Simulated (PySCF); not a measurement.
Choosing a molecule for a target property.

All species are isolated and taken at one optimised geometry, non-relativistic unless stated. Electronic properties by PySCF.

Dipoles, sizes and rotational constants follow the conformer. The torsions of the flexible species, by atom-mapped SMILES:
- `[F:1][C:2]([F:3])([F:4])[SiH2:5][CH2:6][NH:7][SiH3:8]`: F1–C2–Si5–C6 61°, C2–Si5–C6–N7 64°, Si5–C6–N7–Si8 88°
- `[CH2:1]=[N:2][Si@:3]([NH2:4])([CH:5]=[O:6])[CH2:7][C:8]#[N:9]`: C1–N2–Si3–N4 133°, N2–Si3–C5–O6 -38°, N2–Si3–C7–C8 -78°, H–N4–Si3–N2 75°, H–N4–Si3–N2 -64°
- `[CH3:1][SiH2:2][NH:3][SiH2:4][C:5]([F:6])([F:7])[F:8]`: C1–Si2–N3–Si4 -173°, Si2–N3–Si4–C5 8°, N3–Si4–C5–F6 65°
- `[NH2:1][SiH2:2][SiH2:3][CH2:4][C:5]([F:6])([F:7])[F:8]`: N1–Si2–Si3–C4 63°, Si2–Si3–C4–C5 72°, Si3–C4–C5–F6 180°, H–N1–Si2–Si3 50°, H–N1–Si2–Si3 -171°

Problem. Wanted: HOMO–LUMO gap above 6.9 eV (B3LYP/def2-SVPD) and lowest singlet excitation above 4 eV (TDDFT B3LYP/def2-SVPD), at GFN2-xTB geometries. Which candidate meets both?
A. `[SiH2]([SiH2]CC(F)(F)F)N`
B. `C=N[Si@](N)(C=O)CC#N`
C. `C[SiH2]N[SiH2]C(F)(F)F`
D. `FC(F)(F)[SiH2]CN[SiH3]`

Solution. C. Computed values:
```csv
species,HOMO–LUMO gap,lowest singlet excitation
C=N[Si@](N)(C=O)CC#N,4.34 eV,2.89 eV
FC(F)(F)[SiH2]CN[SiH3],6.30 eV,5.29 eV
[SiH2]([SiH2]CC(F)(F)F)N,6.68 eV,5.59 eV
C[SiH2]N[SiH2]C(F)(F)F,7.04 eV,5.96 eV
```

Cost: 4 timed runs behind this (TDDFT B3LYP/def2-SVPD; inputs of 16 atoms) needed 1.7 to 1.9 min of wall time each, on one thread of Arm Neoverse N1. The hosts were shared, so the times are rough.
